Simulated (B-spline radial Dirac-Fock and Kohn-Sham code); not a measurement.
Calculated with a radial finite-basis atomic code, using multi-electron Dirac-Fock with separately optimised hole states, Breit and Lamb-shift corrections added in first order. Free neutral atoms.

Question: Order these X-ray lines by photon energy, lowest first.
A. Pu Lα1
B. Th Lα2
C. Tm Lγ2
D. Fr Lβ2
E. Hf Lγ3
F. Fm Lα2

Answer: C (9736.2 eV), E (10891.8 eV), B (12807.1 eV), A (14277.0 eV), D (14453.2 eV), F (16111.9 eV).
